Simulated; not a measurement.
Results of a calculation; reference values are marked as such.
Species: Os14+. Configuration: [Kr] 4d9 4f14 5s2 6s1 (not the ground configuration).

Code: a radial shooting solver on a logarithmic mesh with Libxc functionals. Model: Dirac Kohn-Sham, Wu-Cohen GGA, spin-unpolarised, spherical densities, finite nucleus; open shells fill j = l - 1/2 first; Fermi nuclear charge, rms radius 5.4126 fm.

Energy parts (hartree):
part                       energy
total                 -17199.5408
kinetic                19521.9225
electron-nucleus      -42419.6117
Hartree                 6026.6749
exchange-correlation    -328.5265

Orbitals (lengths in bohr, moments of r in powers of bohr; r(90%) holds 90 % of the orbital's charge):
orbital,occ.,eigenvalue (hartree),r(90%),<r^2>
1s1/2,2,-2720.879,0.0323,0.0004337
2s1/2,2,-482.7649,0.116,0.006584
2p1/2,2,-462.8992,0.102,0.004682
2p3/2,4,-406.5963,0.113,0.005876
3s1/2,2,-120.5842,0.284,0.04286
3p1/2,2,-111.6618,0.276,0.03919
3p3/2,4,-99.36559,0.297,0.04570
3d3/2,4,-84.36928,0.270,0.03523
3d5/2,6,-81.70073,0.276,0.03701
4s1/2,2,-33.77189,0.617,0.2088
4p1/2,2,-30.00883,0.629,0.2137
4p3/2,4,-27.08660,0.675,0.2465
4d3/2,4,-20.88237,0.709,0.2613
4d5/2,5,-20.33326,0.724,0.2726
5s1/2,2,-12.82191,1.27,0.9177
4f5/2,6,-12.39796,0.816,0.3145
4f7/2,8,-12.28370,0.824,0.3212
5p1/2,0,-11.46723,1.34,1.010
5p3/2,0,-10.78522,1.42,1.132
5d3/2,0,-8.66733,1.59,1.399
5d5/2,0,-8.54806,1.61,1.440
6s1/2,1,-6.82368,2.24,2.933

The highest occupied level is 6s1/2 at -185.68 eV. The configuration is held as typed, so some empty levels lie below it. The density falls to 0.001 e/bohr^3 at r = 2.65 bohr.

The calculation behind this took 0.21 s of wall time on one thread (processor not recorded).
